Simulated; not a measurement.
Reaction (ligand exchange at a Ge–C bond): `O[SiH](O)/C=[CH]\[GeH3]` + `CO[SiH2]S` → `CO[SiH2][S][GeH3]` + `C=C[SiH](O)O`

Calculated with an electronic-structure code (gas phase, PBE0-D4/def2-TZVP geometries, no zero-point term in ΔE). CCSD(T)/CBS adds triple-zeta CCSD(T) − MP2 to the extrapolated MP2 energy (def2 sets, frozen cores). This one scheme is used for every species. DFT in def2-TZVPP. B3LYP here is the variant with VWN-RPA as its local correlation; programs differ in this. For Ge outer-core shells are correlated without core-valence functions, which leaves a few kJ/mol of doubt a bond. Scalar relativity is left out up to krypton. One conformer a species, not always the lowest.

Question: Is it downhill or uphill in electronic energy at CCSD(T)/CBS, and by how much? (An estimate is asked.)

Answer: the program gave: Downhill: ΔE = -0.76 eV.

Question: What do these levels give: B3LYP-D4, ωB97X-V, HF/def2-TZVPP, MP2/def2-TZVPP, CCSD(T)/def2-TZVPP, CCSD/CBS(def2)? (An estimate is asked.)

Answer: Computed: B3LYP-D4 -0.77, ωB97X-V -0.77, HF/def2-TZVPP -0.84, MP2/def2-TZVPP -0.77, CCSD(T)/def2-TZVPP -0.73, CCSD/CBS(def2) -0.77 eV.

Largest T1 diagnostic among the species: 0.012.

In def2-TZVPP, CCSD(T) changes the Hartree–Fock value by +0.11 eV (the triples alone add +0.00 eV) and MP2 changes it by +0.07 eV. From PBE to PBE0 (25 % exact exchange), in def2-TZVPP and without D4, ΔE moves by −0.03 eV.

Wall-clock times of runs on species here (10 to 14 atoms): PBE0-D4/def2-TZVPP single point (4 runs), 2.1 to 3.6 s each on 2 to 4 threads, plus one NVIDIA H100 GPU for 2 of the runs; PBE0-D4/def2-TZVP vibrational analysis (2 runs), 42 s to 2.1 min each on 2 to 4 threads, plus one NVIDIA H100 GPU for one of the runs. They ran on AMD EPYC 7R13 or Arm Neoverse V2. The hosts and some GPUs were shared, so the times are rough. The program was a development build.
